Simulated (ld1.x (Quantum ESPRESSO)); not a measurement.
# Pseudopotential generation for Sc (Z = 21): PAW, LDA (PZ), scalar-relativistic.

The input file (ld1.x (Quantum ESPRESSO) 7.5):

```
&input
   title='Sc', zed=21., rel=1, dft='PZ', iswitch=3,
   config='[Ar] 3d1 4s1 4p1',
   nld=3, rlderiv=3.65, eminld=-2.0, emaxld=5.0, deld=0.02
 /
 &inputp
   pseudotype=3, lpaw=.true., tm=.true., lloc=-1, rcloc=2.05,
   nlcc=.false.,
   which_augfun='BG', rmatch_augfun=1.25,
   file_pseudopw='Sc.UPF', file_wfcaegen='ae.wfc', file_wfcncgen='nc.wfc', file_beta='beta', file_chi='chi', file_wfcusgen='us.wfc'
 /
6
4S  1  0   1.00   0.00  2.00  2.45  0.0
4S  1  0   0.00   0.60  2.00  2.45  0.0
4P  2  1   1.00   0.00  3.10  3.35  0.0
4P  2  1   0.00   0.65  3.10  3.35  0.0
3D  3  2   1.00   0.00  1.55  1.95  0.0
3D  3  2   0.00   0.30  1.55  1.95  0.0
 &test
   configts(1)='3d1 4s1 4p1'
 /
```

Command:

```bash
ld1.x < Sc.in > Sc.out
```

Resulting log (shortened: banner, matrices, multipoles, cross overlaps and the repeated all-electron block are left out):

```
[... start of the log left out ...]
     [... 1 repeated lines left out ...]
     WARNING: using Bloechl style augmentation functions is not a good idea, as analytical overlap are not implemented in pwscf: use BESSEL or GAUSS instead.
     [... 1 repeated lines left out ...]
     WARNING: using Bloechl style augmentation functions is not a good idea, as analytical overlap are not implemented in pwscf: use BESSEL or GAUSS instead.
     [... 1 repeated lines left out ...]
     WARNING: using Bloechl style augmentation functions is not a good idea, as analytical overlap are not implemented in pwscf: use BESSEL or GAUSS instead.
     [... 1 repeated lines left out ...]
     WARNING: using Bloechl style augmentation functions is not a good idea, as analytical overlap are not implemented in pwscf: use BESSEL or GAUSS instead.
     [... 1 repeated lines left out ...]
     WARNING: using Bloechl style augmentation functions is not a good idea, as analytical overlap are not implemented in pwscf: use BESSEL or GAUSS instead.
     [... 1 repeated lines left out ...]
     WARNING: using Bloechl style augmentation functions is not a good idea, as analytical overlap are not implemented in pwscf: use BESSEL or GAUSS instead.
     [... 1 repeated lines left out ...]
     WARNING: using Bloechl style augmentation functions is not a good idea, as analytical overlap are not implemented in pwscf: use BESSEL or GAUSS instead.
     [... 1 repeated lines left out ...]
     WARNING: using Bloechl style augmentation functions is not a good idea, as analytical overlap are not implemented in pwscf: use BESSEL or GAUSS instead.
     [... 1 repeated lines left out ...]
     WARNING: using Bloechl style augmentation functions is not a good idea, as analytical overlap are not implemented in pwscf: use BESSEL or GAUSS instead.
     [... 1 repeated lines left out ...]
     WARNING: using Bloechl style augmentation functions is not a good idea, as analytical overlap are not implemented in pwscf: use BESSEL or GAUSS instead.
     [... 1 repeated lines left out ...]
     WARNING: using Bloechl style augmentation functions is not a good idea, as analytical overlap are not implemented in pwscf: use BESSEL or GAUSS instead.
     [... 1 repeated lines left out ...]
     WARNING: using Bloechl style augmentation functions is not a good idea, as analytical overlap are not implemented in pwscf: use BESSEL or GAUSS instead.
     [... 1 repeated lines left out ...]
     WARNING: using Bloechl style augmentation functions is not a good idea, as analytical overlap are not implemented in pwscf: use BESSEL or GAUSS instead.
     [... 1 repeated lines left out ...]
     WARNING: using Bloechl style augmentation functions is not a good idea, as analytical overlap are not implemented in pwscf: use BESSEL or GAUSS instead.
     Gaussians generated with zeta:    19.360000

 %%%%%%%%%%%%%%%%%%%%%%%%%%%%%%%%%%%%%%%%%%%%%%%%%%%%%%%%%%%%%%%%%%%%%%%%%%%%%%
     Error in routine new_paw_hamiltonian (1):
     negative rho
 %%%%%%%%%%%%%%%%%%%%%%%%%%%%%%%%%%%%%%%%%%%%%%%%%%%%%%%%%%%%%%%%%%%%%%%%%%%%%%

     stopping ...
```

The run stopped because the spherical valence density built from the smooth waves and the augmentation charge turned negative at some radius.

The run took about 0.28 s on one core of a shared server CPU.
